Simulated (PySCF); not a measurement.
Correlation energy of Pu⁵⁷⁺ (plutonium, charge +57)

[Kr] 4d1, 2D determinant. Computed with PySCF 2.14 in an uncontracted even-tempered set (18 s from 8.3 bohr⁻², ratio 2.5; 14 p from 11 bohr⁻², ratio 2.5; 8 d from 11 bohr⁻², ratio 2.5; 4 f from 44 bohr⁻², ratio 2.7; 3 g from 66 bohr⁻², ratio 2.7), with the spin-free X2C one-electron Hamiltonian (Gaussian nucleus). Frozen: [Ar] 3d10; 9 electrons correlated; the 36 highest virtual orbitals of each spin left out.

```
  level  correlation energy (mhartree)
   CCSD                        -312.43
    (T)                          -0.89
CCSD(T)                        -313.32
```

Diagnostics: T1 = 0.00029, D1 = 0.0007, largest double amplitude 0.021.

Q: Is a single reference adequate?

A: Yes, within this model without spin-orbit coupling: T1 lies below 0.03 and no double amplitude reaches 0.07.

At this charge the one-electron X2C treatment keeps the bare 1/r₁₂, with no two-electron picture change or Breit term. The effect here is smaller than on the frozen 1s shell; and a scalar Hamiltonian misses the large spin-orbit splitting of the p shells.

Timing: the PySCF run behind this needed 91 s (wall time) on one thread of Arm Neoverse V2. The host was shared, so the time is rough. Work shared with other runs, such as the integrals, isn't counted.
